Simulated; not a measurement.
`[OH][GeH2][NH][SiH](O)Cl` + `O[SiH](F)CCl` → `[OH][GeH2][CH2]Cl` + `O[Si@H](F)N[Si@H](O)Cl`  (redistribution)

Program: an electronic-structure code. Geometries: PBE0-D4/def2-TZVP. ΔE: electronic, gas phase. CCSD(T)/CBS adds triple-zeta CCSD(T) − MP2 to the extrapolated MP2 energy (def2 sets, frozen cores). DFT in def2-TZVPP. For Ge outer-core shells are correlated without core-valence functions, which leaves a few kJ/mol of doubt a bond. Scalar relativity is left out up to krypton. One conformer a species, not always the lowest.

**Question.** Is it downhill or uphill in electronic energy at CCSD(T)/CBS, and by how much? (An estimate is asked.)

**Answer.** The calculation gave: Downhill: ΔE = -9.2 kcal/mol.

**Question.** What do these levels give: ωB97X-V, B2PLYP, r2SCAN, SCS-MP2/def2-TZVPP, CCSD(T)/def2-TZVPP, MP2/CBS(def2)? (An estimate is asked.)

**Answer.** The calculation gave: ωB97X-V -8.6, B2PLYP -9.1, r2SCAN -9.0, SCS-MP2/def2-TZVPP -9.0, CCSD(T)/def2-TZVPP -8.9, MP2/CBS(def2) -9.4 kcal/mol.

Largest T1 diagnostic among the species: 0.011.

Wall-clock times of runs on species here: PBE0-D4/def2-TZVP vibrational analysis (2 runs), 2 min each. They ran on 4 threads (processor not recorded). Development build of the program.
